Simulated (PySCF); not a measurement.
A PySCF script (with the pyscf-properties extension) for the NMR shieldings of SMILES C=C([S][GeH3])C(C)=S, C$_{4}$H$_{8}$GeS$_{2}$, on a GFN2-xTB geometry:

```python
import basis_set_exchange as bse
import numpy as np
from pyscf import gto, dft
from pyscf.prop import nmr

atoms = """
C    -0.050708    1.581147   -0.547810
C    -0.289377    0.280713   -0.350607
S     0.435451   -0.656187    0.982691
Ge    1.899468    0.702189    1.918900
C    -1.179387   -0.486165   -1.215183
C    -1.382134   -1.931223   -0.934744
S    -1.947878    0.221405   -2.473435
H    -0.520739    2.089994   -1.373017
H     0.594640    2.165973    0.088277
H     2.895751    1.197838    0.911366
H     2.575135   -0.145346    2.946583
H     1.239800    1.876918    2.583289
H    -0.428613   -2.459095   -0.975722
H    -2.069667   -2.364894   -1.655940
H    -1.776155   -2.065277    0.073441
"""
names = dict.fromkeys(["C", "S", "Ge", "H"], "pcSseg-1")
basis = {el: gto.basis.parse(bse.get_basis(n, elements=[el], fmt="nwchem")) for el, n in names.items()}
mol = gto.M(atom=atoms, basis=basis, charge=0, verbose=0)
mf = dft.RKS(mol, xc="PBE0")
mf.grids.level = 2
mf.grids.alignment = dft.numint.BLKSIZE   # the property module wants whole blocks of grid points
mf.conv_tol = 1e-9
mf.kernel()

calc = nmr.RKS(mf)   # GIAO
C = mf.mo_coeff
Co = C[:, mf.mo_occ > 0]
resp = mf.gen_response(singlet=True, hermi=2)
def vind(x):   # induced exchange potential for any number of trial vectors
    d = np.einsum("pi,xij,qj->xpq", C, 2 * x.reshape(-1, C.shape[1], Co.shape[1]), Co, optimize=True)
    return np.einsum("xpq,pi,qj->xij", resp(d - d.transpose(0, 2, 1)), C, Co, optimize=True).ravel()
mo1, _ = nmr.rhf.solve_mo1(calc, with_cphf=vind)
sigma = calc.kernel(mo1)
for i, s in enumerate(sigma):   # ppm
    print("%2d %-2s %9.2f" % (i, mol.atom_pure_symbol(i), np.trace(s) / 3))
```

**Question.** Give the expected output.

**Answer.** 
```
 0 C      54.03
 1 C      37.75
 2 S     600.41
 3 Ge   1522.75
 4 C     -65.84
 5 C     143.27
 6 S    -475.83
 7 H      24.45
 8 H      26.71
 9 H      27.26
10 H      27.36
11 H      27.18
12 H      28.34
13 H      28.30
14 H      28.41
```

These numbers come from an equivalent density-fitted implementation of the same equations, which agrees with the script to about 0.01 ppm for H and up to a few tenths of a ppm for heavy atoms, so last digits may differ.

Relativistic effects, spin–orbit coupling among them, are left out; they matter for Ge and for the light atoms bonded to it.

Size and cost of the density-fitted run: 197 basis functions, 41 s wall time on 1 thread of an Arm Neoverse V2, shared host; peak memory 1 GiB.
